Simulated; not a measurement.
Consider the redistribution: `CO[SiH2][SiH2]O` + `BN[SiH2]C` → `BN[SiH2]OC` + `C[SiH2][SiH2]O`.

Program: an electronic-structure code. Geometries: PBE0-D4/def2-TZVP. ΔE: electronic, gas phase. CCSD(T)/CBS is the MP2 limit (def2-TZVPP, def2-QZVPP) plus CCSD(T) − MP2 in def2-TZVPP, frozen cores. This one scheme is used for every species. Functionals use def2-TZVPP. B3LYP here is the variant with VWN-RPA as its local correlation; programs differ in this. One conformer a species, not always the lowest.

`CO[SiH2][SiH2]O`:

```xyz
13

C    -0.148   -1.125    2.328
O     0.047   -0.147    1.333
Si   -0.232   -0.437   -0.265
Si    0.214    1.565   -1.409
O     0.166    1.334   -3.049
H     0.072   -0.677    3.299
H    -1.182   -1.488    2.337
H     0.520   -1.982    2.181
H     0.653   -1.539   -0.761
H    -1.634   -0.911   -0.471
H     1.540    2.090   -0.972
H    -0.821    2.590   -1.124
H     0.804    0.728   -3.427
```

`BN[SiH2]C`:

```xyz
12

B    -1.309    0.664    1.643
N    -0.866    0.743    0.320
Si   -0.204   -0.559   -0.643
C     1.635   -0.374   -0.884
H    -1.725    1.646    2.191
H    -1.262   -0.391    2.210
H    -0.923    1.650   -0.122
H    -0.875   -0.546   -1.973
H    -0.524   -1.821    0.067
H     2.024   -1.186   -1.505
H     1.874    0.570   -1.380
H     2.156   -0.396    0.076
```

`BN[SiH2]OC`:

```xyz
13

B     0.583    2.087    1.628
N    -0.311    1.419    0.781
Si   -0.312   -0.274    0.426
O     0.157   -0.468   -1.132
C     0.034   -1.684   -1.832
H     0.482    3.270    1.783
H     1.432    1.454    2.187
H    -1.010    1.983    0.317
H     0.617   -0.930    1.376
H    -1.686   -0.832    0.567
H     0.773   -2.417   -1.491
H     0.206   -1.489   -2.892
H    -0.967   -2.119   -1.718
```

`C[SiH2][SiH2]O`:

```xyz
12

C     0.838    1.636   -0.504
Si   -0.663    0.740    0.181
Si   -0.499   -1.586   -0.093
O     0.810   -2.215    0.707
H     0.931    1.465   -1.579
H     1.752    1.277   -0.026
H     0.763    2.712   -0.334
H    -1.907    1.217   -0.489
H    -0.807    1.035    1.638
H    -1.766   -2.235    0.360
H    -0.282   -1.938   -1.520
H     0.830   -2.109    1.659
```

```tsv
level	ΔE (kJ/mol)	difference from CCSD(T)/CBS
PBE-D4	-17.3	-0.3
r2SCAN-D4	-18.5	-1.5
PBE0-D4	-18.0	-1.0
B3LYP-D4	-16.1	0.9
ωB97X-V	-16.6	0.4
ωB97M-V	-17.6	-0.6
B2PLYP	-16.4	0.6
PBE	-16.9	0.1
r2SCAN	-18.4	-1.4
PBE0	-17.7	-0.7
B3LYP	-15.7	1.3
HF/def2-TZVPP	-15.7	1.3
MP2/def2-TZVPP	-17.8	-0.8
SCS-MP2/def2-TZVPP	-16.7	0.3
CCSD/def2-TZVPP	-17.3	-0.3
CCSD(T)/def2-TZVPP	-17.7	-0.7
HF/def2-QZVPP	-15.6	1.4
MP2/def2-QZVPP	-17.4	-0.4
SCS-MP2/def2-QZVPP	-16.3	0.7
HF/CBS(def2)	-15.6	1.4
MP2/CBS(def2)	-17.2	-0.2
CCSD/CBS(def2)	-16.7	0.3
CCSD(T)/CBS	-17.0	0
```

Largest T1 diagnostic among the species: 0.012.

CCSD(T)/CBS has its own doubt, a few kJ/mol and more with outer-core shells, so smaller differences from it don't rank the levels.

Wall-clock times of runs on species here (12 to 13 atoms): PBE0-D4/def2-TZVPP single point (4 runs), 2.5 to 5 s each on 2 to 4 threads, plus one NVIDIA H100 GPU for one of the runs; B3LYP-D4/def2-TZVPP single point (4 runs), 3 to 7.5 s each on 2 to 4 threads, plus one NVIDIA H100 GPU for one of the runs; wB97X-V/def2-TZVPP single point (4 runs), 4.1 to 11 s each on 2 to 4 threads, plus one NVIDIA H100 GPU for one of the runs; CCSD(T)/def2-QZVPP single point, 17 s on one NVIDIA H100 GPU, with 2 threads; PBE0-D4/def2-TZVP relaxation (4 runs), 21 to 57 s each on 2 to 4 threads, plus one NVIDIA H100 GPU for one of the runs; PBE0-D4/def2-TZVP vibrational analysis (2 runs), 2.2 to 3.8 min each on 2 to 4 threads. They ran on AMD EPYC 7R13 or Arm Neoverse V1 (where recorded). Some hosts and some GPUs were shared, so the times are rough. The program was a development build.
